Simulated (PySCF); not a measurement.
Rn⁶⁴⁺: ionisation energy

Rn⁶⁴⁺ [Ar] 3d4 [3d3/2^4, M_J = 0] → Rn⁶⁵⁺ [Ar] 3d3 [3d3/2^3, M_J = 3/2], as a difference of total energies. Calculation: PySCF 2.14, in an even-tempered Gaussian basis (15 s from 21 bohr⁻², ratio 2.8; 13 p from 28 bohr⁻², ratio 2.8; 8 d from 28 bohr⁻², ratio 2.8; 3 f from 90 bohr⁻², ratio 3); the two-component X2C-1e Hamiltonian. Correlated levels: [Ne] frozen; the 72 highest virtual spinors dropped. "Screened" scales the spin-orbit matrix elements by Boettger's factors to mimic the two-electron term; Breit and QED terms are absent.

```tsv
method	ionisation energy (eV)
GHF (spin-free)	7212.1
GMP2 (spin-free)	7212.1
GHF (screened spin-orbit)	7289.1
GMP2 (screened spin-orbit)	7290.0
```

Breit and QED terms and the two-electron picture change are absent.

The spin-free rows relax to the high-spin LS determinant and lack the spin-orbit shift.

The labels give the starting determinants; with spin-orbit coupling the two ends relaxed to ⟨J²⟩ = 0.00, ⟨L²⟩ = 2.52, ⟨S²⟩ = 2.52 and ⟨J²⟩ = 3.75, ⟨L²⟩ = 7.53, ⟨S²⟩ = 2.10.

For comparison: 7283 ± 24 eV (theoretical estimate listed by NIST; NIST Atomic Spectra Database, ionization energies).
